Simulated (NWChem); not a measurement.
System: Al2H2O2F4; SMILES of its parts [OH][Al]([F])[F].[OH][Al]([F])[F]

Input file for NWChem:

```
start job
memory heap 200 mb stack 900 mb global 1100 mb
geometry units angstroms noautoz
  Al    -0.000000     1.402424    -0.000001
  Al    -0.000001    -1.402424    -0.000001
  O     -0.000985     0.000000     1.208900
  H     -0.376994    -0.000000     2.104334
  F      1.432317     2.259646    -0.075766
  F     -1.432321     2.259640     0.075763
  O      0.000988    -0.000000    -1.208894
  H      0.376996    -0.000000    -2.104331
  F      1.432317    -2.259646    -0.075766
  F     -1.432321    -2.259640     0.075763
end
basis spherical
  * library def2-svp
end
dft
  xc mpw1k
  iterations 150
  mulliken
end
task dft energy
```

NWChem printed, in part:

```
             Northwest Computational Chemistry Package (NWChem) 7.3.0
             --------------------------------------------------------

 C1  symmetry detected

                             Geometry "geometry" -> ""
                             -------------------------

 Output coordinates in angstroms (scale by  1.889725989 to convert to a.u.)

  No.       Tag          Charge          X              Y              Z
 ---- ---------------- ---------- -------------- -------------- --------------
    1 Al                  13.0000     0.00000064     1.40242400    -0.00000057
    2 Al                  13.0000    -0.00000004    -1.40242400    -0.00000065
    3 O                    8.0000    -0.11867029    -0.00000000     1.20306210
    4 H                    1.0000    -0.58006685    -0.00000005     2.05763687
    5 F                    9.0000     1.43288983     2.25964616     0.06403541
    6 F                    9.0000    -1.43289263     2.25963984    -0.06403796
    7 O                    8.0000     0.11867409     0.00000000    -1.20305497
    8 H                    1.0000     0.58006994     0.00000005    -2.05763282
    9 F                    9.0000     1.43289034    -2.25964584     0.06403545
   10 F                    9.0000    -1.43289212    -2.25964016    -0.06403792

 Effective nuclear repulsion energy (a.u.)     577.9682482661

                                 NWChem DFT Module
                                 -----------------

 Summary of "ao basis" -> "ao basis" (spherical)
 ------------------------------------------------------------------------------
       Tag                 Description            Shells   Functions and Types
 ---------------- ------------------------------  ------  ---------------------
 Al                         def2-svp                 8       18   4s3p1d
 O                          def2-svp                 6       14   3s2p1d
 H                          def2-svp                 3        5   2s1p
 F                          def2-svp                 6       14   3s2p1d

            General Information
            -------------------
          SCF calculation type: DFT
          Wavefunction type:  closed shell.
          No. of atoms     :    10
          No. of electrons :    80
           Alpha electrons :    40
            Beta electrons :    40
          Charge           :     0
          Spin multiplicity:     1
          Use of symmetry is: off; symmetry adaption is: off
          Maximum number of iterations: 150
          AO basis - number of functions:   130
                     number of shells:    58
          Convergence on energy requested:  1.00D-06
          Convergence on density requested:  1.00D-05
          Convergence on gradient requested:  5.00D-04

              XC Information
              --------------
                        MPW1K Method XC Functional
                     Hartree-Fock (Exact) Exchange  0.428
                        mPW91  Exchange Functional  0.572
                Perdew 1991 Correlation Functional  1.000 non-local
            Perdew 1991 LDA Correlation Functional  1.000 local

             Grid Information
             ----------------
          Grid used for XC integration:  medium
          Radial quadrature: Mura-Knowles
          Angular quadrature: Lebedev.
          Tag              B.-S. Rad. Rad. Pts. Rad. Cut. Ang. Pts.
          ---              ---------- --------- --------- ---------
          Al                  1.25       88          11.0       590
          O                   0.60       49          10.0       434
          H                   0.35       45          11.0       434
          F                   0.50       49          11.0       434
          Grid pruning is: on
          Number of quadrature shells:   560
          Spatial weights used:  Erf1

      Superposition of Atomic Density Guess
      -------------------------------------

 Sum of atomic energies:       -1031.13374565

      Non-variational initial energy
      ------------------------------

 Total energy =   -1032.342034
 1-e energy   =   -2588.071576
 2-e energy   =     977.761293
 HOMO         =      -0.530786
 LUMO         =      -0.068577

     ---------------------------------------------
      Total Density - Mulliken Population Analysis
     ---------------------------------------------

    Atom       Charge   Shell Charges
 -----------   ------   -------------------------------------------------------
    1 Al  13    11.28   2.00  1.99  0.45  0.01  5.93  0.46  0.18  0.26
    2 Al  13    11.28   2.00  1.99  0.45  0.01  5.93  0.46  0.18  0.26
    3 O    8     8.78   1.99  1.06  0.65  3.05  2.02  0.00
    4 H    1     0.61   0.49  0.06  0.05
    5 F    9     9.67   1.99  1.15  0.79  3.56  2.18  0.00
    6 F    9     9.67   1.99  1.15  0.79  3.56  2.18  0.00
    7 O    8     8.78   1.99  1.06  0.65  3.05  2.02  0.00
    8 H    1     0.61   0.49  0.06  0.05
    9 F    9     9.67   1.99  1.15  0.79  3.56  2.18  0.00
   10 F    9     9.67   1.99  1.15  0.79  3.56  2.18  0.00

   convergence    iter        energy       DeltaE   RMS-Dens  Diis-err
 ---------------- ----- ----------------- --------- --------- ---------
 d= 0,ls=0.0,diis     1  -1035.4493270370 -1.61D+03  1.24D-02  1.72D+00
 d= 0,ls=0.0,diis     2  -1035.4609701616 -1.16D-02  5.58D-03  2.11D+00
 d= 0,ls=0.0,diis     3  -1035.6283812417 -1.67D-01  4.79D-04  8.69D-03
 d= 0,ls=0.0,diis     4  -1035.6289123590 -5.31D-04  2.00D-04  2.53D-03
 d= 0,ls=0.0,diis     5  -1035.6291257388 -2.13D-04  4.34D-05  1.67D-04
  Resetting Diis
 d= 0,ls=0.0,diis     6  -1035.6291406977 -1.50D-05  5.32D-06  3.06D-07
 d= 0,ls=0.0,diis     7  -1035.6291407582 -6.05D-08  8.84D-07  1.28D-08

         Total DFT energy =    -1035.629140758191
      One electron energy =    -2594.171098864380
           Coulomb energy =     1077.962284635390
    Exchange-Corr. energy =      -97.388574795320
 Nuclear repulsion energy =      577.968248266119

[...]
```

Level: MPW1K/def2-SVP. Geometry: optimised at PBE-D3(BJ)/def2-SVP.
